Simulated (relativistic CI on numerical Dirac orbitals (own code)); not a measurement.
Electric-dipole transitions in Lr LVI

Computed by Dirac-Coulomb-Breit CI, separate exchange-only KLI orbitals for each configuration, model QED, unscaled Slater integrals (own radial code, finite nucleus).

Configurations in the expansion (outside the closed core [Ar] 3d10): 4s²4p⁶4d¹⁰4f², 4s²4p⁶4d⁹4f³, 4s²4p⁵4d¹⁰4f³, 4s²4p⁶4d¹⁰4f5s, 4s²4p⁶4d¹⁰4f5p, 4s4p⁶4d¹⁰4f³, 4s²4p⁶4d¹⁰5s², 4s²4p⁶4d⁹4f²5s, 4s²4p⁶4d¹⁰5s5p, 4s²4p⁶4d¹⁰4f5d, 4s²4p⁶4d⁹4f²5p, 4s²4p⁶4d¹⁰4f5f, 4s²4p⁶4d¹⁰4f5g, 4s²4p⁶4d¹⁰5p5d, 4s²4p⁶4d¹⁰4f6s, 4s²4p⁵4d¹⁰4f²5s, 4s²4p⁶4d¹⁰4f6p, 4s²4p⁶4d¹⁰4f6f, 4s4p⁶4d¹⁰4f²5s, 4s²4p⁶4d¹⁰4f7p, 4s²4p⁶4d¹⁰4f7f, 4s²4p⁶4d¹⁰5p², 4s²4p⁶4d⁹5s5p², 4s²4p⁶4d¹⁰5s5d, 4s²4p⁶4d⁹5s²5d, 4p⁶4d¹⁰4f⁴, 4p⁶4d⁹4f⁵, 4p⁵4d¹⁰4f⁵, 4p⁶4d⁹4f⁴5s, 4s²4p⁶4d¹⁰5d², 4s²4p⁶4d⁹5s5d². Double excitations out of closed p, d and f shells are left out; levels of such configurations are missing from the list, as are those of other unlisted configurations, and high levels can miss mixing partners. These lack a partner that the ground configuration has and come out too high: 4s²4p⁶4d⁹4f²5p, 4s²4p⁵4d¹⁰4f²5s.

| λ vac (nm) | Lower | Upper | A (s⁻¹) | E lower (eV) | E upper (eV) |
| --- | --- | --- | --- | --- | --- |
| 2.4074 | 4s²4p⁶4d¹⁰4f² ³F2 [2] | 4s²4p⁶4d⁹4f³ ³D°1 [332] | 6.54e+12 | 5.732 | 520.746 |
| 2.4228 | 4s²4p⁶4d¹⁰4f² ³F3 [6] | 4s²4p⁶4d⁹4f³ ³D°2 [373] | 6.77e+12 | 31.321 | 543.053 |
| 2.4272 | 4s²4p⁶4d¹⁰4f² ³H4 [1] | 4s²4p⁶4d⁹4f³ ³G°3 [308] | 3.55e+12 | 0.000 | 510.814 |
| 2.4306 | 4s²4p⁶4d¹⁰4f² ³H4 [1] | 4s²4p⁶4d⁹4f³ ³G°3 [307] | 3.65e+12 | 0.000 | 510.093 |
| 2.4310 | 4s²4p⁶4d¹⁰4f² ³P2 [8] | 4s²4p⁶4d⁹4f³ ³S°1 [381] | 9.18e+12 | 38.715 | 548.727 |
| 2.4347 | 4s²4p⁶4d¹⁰4f² ¹G4 [5] | 4s²4p⁶4d⁹4f³ ³D°3 [368] | 1.01e+13 | 30.858 | 540.092 |
| 2.4427 | 4s²4p⁶4d¹⁰4f² ³H4 [1] | 4s²4p⁶4d⁹4f³ ³G°3 [301] | 5.04e+12 | 0.000 | 507.571 |
| 2.4433 | 4s²4p⁶4d¹⁰4f² ³H5 [4] | 4s²4p⁶4d⁹4f³ ³G°4 [358] | 1.13e+13 | 27.995 | 535.445 |
| 2.4487 | 4s²4p⁶4d¹⁰4f² ¹I6 [7] | 4s²4p⁶4d⁹4f³ ¹H°5 [375] | 1.25e+13 | 38.081 | 544.404 |
| 2.4516 | 4s²4p⁶4d¹⁰4f² ³F4 [11] | 4s²4p⁶4d⁹4f³ ³D°3 [397] | 8.18e+12 | 60.330 | 566.058 |
| 2.4522 | 4s²4p⁶4d¹⁰4f² ³H6 [10] | 4s²4p⁶4d⁹4f³ ³G°5 [396] | 1.29e+13 | 59.765 | 565.364 |
| 2.4641 | 4s²4p⁶4d¹⁰4f² ¹I6 [7] | 4s²4p⁶4d⁹4f³ ¹I°6 [369] | 1.30e+13 | 38.081 | 541.244 |
| 2.4678 | 4s²4p⁶4d¹⁰4f² ¹D2 [12] | 4s²4p⁶4d⁹4f³ ¹P°1 [398] | 1.19e+13 | 68.794 | 571.209 |
| 2.4696 | 4s²4p⁶4d¹⁰4f² ³H5 [4] | 4s²4p⁶4d⁹4f³ ³H°5 [349] | 9.37e+12 | 27.995 | 530.045 |
| 2.4729 | 4s²4p⁶4d¹⁰4f² ³P2 [8] | 4s²4p⁶4d⁹4f³ ³D°3 [368] | 3.30e+12 | 38.715 | 540.092 |
| 2.4793 | 4s²4p⁶4d¹⁰4f² ³P1 [9] | 4s²4p⁶4d⁹4f³ ³D°2 [373] | 6.33e+12 | 42.976 | 543.053 |
| 2.4813 | 4s²4p⁶4d¹⁰4f² ³H6 [10] | 4s²4p⁶4d⁹4f³ ³H°6 [388] | 1.24e+13 | 59.765 | 559.439 |
| 2.4822 | 4s²4p⁶4d¹⁰4f² ³F3 [6] | 4s²4p⁶4d⁹4f³ ³D°3 [352] | 3.23e+12 | 31.321 | 530.818 |
| 2.4837 | 4s²4p⁶4d¹⁰4f² ¹G4 [5] | 4s²4p⁶4d⁹4f³ ³H°5 [349] | 1.98e+12 | 30.858 | 530.045 |
| 2.4885 | 4s²4p⁶4d¹⁰4f² ³H4 [1] | 4s²4p⁶4d⁹4f³ ³H°4 [281] | 1.05e+13 | 0.000 | 498.220 |
| 2.4933 | 4s²4p⁶4d¹⁰4f² ¹D2 [12] | 4s²4p⁶4d⁹4f³ ³D°3 [397] | 5.23e+12 | 68.794 | 566.058 |
| 2.4940 | 4s²4p⁶4d¹⁰4f² ³F4 [11] | 4s²4p⁶4d⁹4f³ ³F°4 [387] | 1.03e+13 | 60.330 | 557.465 |
| 2.4953 | 4s²4p⁶4d¹⁰4f² ¹G4 [5] | 4s²4p⁶4d⁹4f³ ³F°4 [347] | 6.16e+12 | 30.858 | 527.739 |
| 2.4955 | 4s²4p⁶4d¹⁰4f² ¹S0 [13] | 4s²4p⁶4d⁹4f³ ¹P°1 [399] | 1.00e+13 | 84.473 | 581.305 |
| 2.4973 | 4s²4p⁶4d¹⁰4f² ¹D2 [12] | 4s²4p⁶4d⁹4f³ ¹D°2 [394] | 8.84e+12 | 68.794 | 565.275 |
| 2.5241 | 4s²4p⁶4d¹⁰4f² ³F4 [11] | 4s²4p⁶4d⁹4f³ ³G°5 [385] | 8.11e+12 | 60.330 | 551.530 |
| 2.5407 | 4s²4p⁶4d¹⁰4f² ³H6 [10] | 4s²4p⁶4d⁹4f³ ³I°7 [380] | 6.09e+12 | 59.765 | 547.753 |
| 2.5491 | 4s²4p⁶4d¹⁰4f² ³F3 [6] | 4s²4p⁶4d⁹4f³ ³F°3 [325] | 4.10e+12 | 31.321 | 517.707 |
| 2.5675 | 4s²4p⁶4d¹⁰4f² ³F2 [2] | 4s²4p⁶4d⁹4f³ ³F°2 [270] | 6.30e+12 | 5.732 | 488.627 |
| 2.5711 | 4s²4p⁶4d¹⁰4f² ³F2 [2] | 4s²4p⁶4d⁹4f³ ³G°3 [268] | 1.95e+12 | 5.732 | 487.961 |
| 2.5752 | 4s²4p⁶4d¹⁰4f² ¹G4 [5] | 4s²4p⁶4d⁹4f³ ³G°5 [312] | 2.04e+12 | 30.858 | 512.310 |
| 2.5768 | 4s²4p⁶4d¹⁰4f² ³F2 [2] | 4s²4p⁶4d⁹4f³ ⁵H°3 [265] | 2.12e+12 | 5.732 | 486.893 |
| 2.5815 | 4s²4p⁶4d¹⁰4f² ¹G4 [5] | 4s²4p⁶4d⁹4f³ ³G°4 [311] | 2.57e+12 | 30.858 | 511.138 |
| 2.5840 | 4s²4p⁶4d¹⁰4f² ³F3 [6] | 4s²4p⁶4d⁹4f³ ³G°4 [311] | 2.63e+12 | 31.321 | 511.138 |
| 2.5926 | 4s²4p⁶4d¹⁰4f² ³H5 [4] | 4s²4p⁶4d⁹4f³ ³I°6 [298] | 3.05e+12 | 27.995 | 506.212 |
| 2.5990 | 4s²4p⁶4d¹⁰4f² ¹I6 [7] | 4s²4p⁶4d⁹4f³ ¹K°7 [321] | 3.49e+12 | 38.081 | 515.134 |
| 2.6104 | 4s²4p⁶4d¹⁰4f² ¹G4 [5] | 4s²4p⁶4d⁹4f³ ³I°5 [296] | 2.00e+12 | 30.858 | 505.824 |
| 2.6643 | 4s²4p⁶4d¹⁰4f² ³H5 [4] | 4s²4p⁶4d⁹4f³ ³I°6 [277] | 1.28e+12 | 27.995 | 493.344 |
| 2.6901 | 4s²4p⁶4d¹⁰4f² ³H4 [1] | 4s²4p⁶4d⁹4f³ ³I°5 [228] | 4.02e+12 | 0.000 | 460.883 |
| 2.9768 | 4s²4p⁶4d¹⁰4f² ³H4 [1] | 4s²4p⁶4d⁹4f³ ³I°5 [132] | 1.61e+12 | 0.000 | 416.508 |
| 2.9849 | 4s²4p⁶4d¹⁰4f² ³F2 [2] | 4s²4p⁶4d⁹4f³ ³G°3 [144] | 1.22e+12 | 5.732 | 421.106 |
| 3.0098 | 4s²4p⁶4d¹⁰4f² ¹I6 [7] | 4s²4p⁶4d⁹4f³ ³G°5 [215] | 1.22e+12 | 38.081 | 450.012 |
| 3.0555 | 4s²4p⁶4d¹⁰4f² ¹I6 [7] | 4s²4p⁶4d⁹4f³ ¹K°7 [202] | 1.02e+12 | 38.081 | 443.853 |
| 3.0579 | 4s²4p⁶4d¹⁰4f² ³H4 [1] | 4s²4p⁶4d⁹4f³ ³H°4 [98] | 1.00e+12 | 0.000 | 405.455 |
| 3.0664 | 4s²4p⁶4d¹⁰4f² ¹I6 [7] | 4s²4p⁶4d⁹4f³ ³H°6 [196] | 9.88e+11 | 38.081 | 442.417 |

Terms are leading LS components. Brackets give the number of a level in order of energy, since labels repeat. The list gives strong lines, with weight on those to low levels, without lines whose two gauges differ by over a factor of 2.5, among the lowest 400 of 7269 levels, so that lines to higher ones, which can be the strongest, are missing. Levels whose partners in the same complex of configurations lie outside the list can be far off, and so can their lines. Rates are taken at the computed energies, electric ones in the length gauge.

At this charge energies of transitions that change n are usually good to better than 1 %, and those within a shell (Δn = 0) to a few per cent.

LS names give the leading component of a level, which can be under half, so a name can repeat, a term be missing and a line seem to break the LS rules.

Cost: the run behind this needed 9.9 s of wall time on one thread of Arm Neoverse V1. The host was shared with other jobs, which can slow a run.
